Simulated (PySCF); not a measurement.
Geometry:
| atom | x (Å) | y (Å) | z (Å) |
| --- | --- | --- | --- |
| C1 | -0.002 | -0.001 | 0.002 |
| Ge2 | 0.625 | 1.296 | -1.339 |
| Ge3 | -0.023 | -1.805 | -0.783 |
| Ge4 | 1.209 | 0.024 | 1.553 |
| Ge5 | -1.819 | 0.485 | 0.582 |
| H6 | -0.318 | 1.282 | -2.558 |
| H7 | 2.050 | 0.925 | -1.795 |
| H8 | 0.640 | 2.711 | -0.726 |
| H9 | -0.962 | -1.831 | -2.005 |
| H10 | -0.524 | -2.821 | 0.262 |
| H11 | 1.400 | -2.194 | -1.231 |
| H12 | 2.633 | -0.366 | 1.109 |
| H13 | 0.719 | -0.983 | 2.613 |
| H14 | 1.242 | 1.437 | 2.168 |
| H15 | -1.804 | 1.892 | 1.212 |
| H16 | -2.772 | 0.481 | -0.630 |
| H17 | -2.322 | -0.533 | 1.625 |

Geometry: PBE0-D3(BJ)/def2-SVP; GIAO absolute shieldings from PySCF 2.14, gas phase, non-relativistic, averaged over equivalent atoms.

At PBE/pcSseg-1 (pcSseg-2 on Ge) (329 basis functions, 6.4 min wall time on 1 thread of an Intel Xeon, shared host):
```json
{"atoms": "C1", "σ (ppm)": "199.3"}
{"atoms": "Ge2/Ge3/Ge4/Ge5", "σ (ppm)": "1450.2"}
{"atoms": "H6/H7/H8/H9/H10/H11/H12/H13/H14/H15/H16/H17", "σ (ppm)": "26.84"}
```

Q: Estimate the result of repeating the calculation with B3LYP/pcSseg-1 (pcSseg-2 on Ge).

A: 
```json
{"atoms": "C1", "σ at B3LYP/pcSseg-1 (pcSseg-2 on Ge)": "201.0", "change": "+1.7"}
{"atoms": "Ge2/Ge3/Ge4/Ge5", "σ at B3LYP/pcSseg-1 (pcSseg-2 on Ge)": "1466.4", "change": "+16.2"}
{"atoms": "H6/H7/H8/H9/H10/H11/H12/H13/H14/H15/H16/H17", "σ at B3LYP/pcSseg-1 (pcSseg-2 on Ge)": "27.20", "change": "+0.36"}
```

The largest change is at Ge2/Ge3/Ge4/Ge5 (germanium bonded to C, 3 H). Cost: 329 basis functions, 5.1 min wall time on 1 thread of an Intel Xeon, shared host.

Relativistic effects, spin–orbit coupling among them, are left out; they matter for Ge and for the light atoms bonded to it.
